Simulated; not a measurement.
Values are calculated unless marked as measured or tabulated.
Isoelectronic series with 15 electrons, all held in the configuration [Ne] 3s2 3p3, which need not be the ground one along the series. Level of theory: Dirac Kohn-Sham, PBE, spin-unpolarised, spherical densities, point nucleus; open shells fill j = l - 1/2 first (a radial shooting solver on a logarithmic mesh with Libxc functionals). Total energies (hartree) and orbital eigenvalues (eV):

ion    E (hartree)      3p3/2      3p1/2      3s1/2
Sb36+  -5413.82802  -2390.448  -2453.847  -2552.464
Ba41+   -6644.4728  -3040.378  -3138.603  -3251.651
Pm46+   -8017.9168  -3769.875  -3916.441  -4044.716
Dy51+   -9541.3735  -4579.899  -4792.051  -4936.501
Lu56+  -11223.4982  -5471.527  -5771.076  -5932.829
Tl66+  -15107.8477  -7504.477  -8068.080  -8268.773
Rn71+  -17338.5267  -8648.533  -9404.517  -9627.475
Pa76+  -19786.4728  -9879.653  -10882.31  -11129.97
Cm81+  -22476.8575  -11199.47  -12517.53  -12792.96
Md86+  -25442.6798  -12609.72  -14331.04  -14638.14

Estimate the row of Os61+.

Answer. E (hartree) -13074.7433; 3p3/2 -6445.950; 3p1/2 -6860.324; 3s1/2 -7040.733.

Run times: 11 timed runs behind this needed 0.08 s of wall time each, on one thread (processor not recorded).
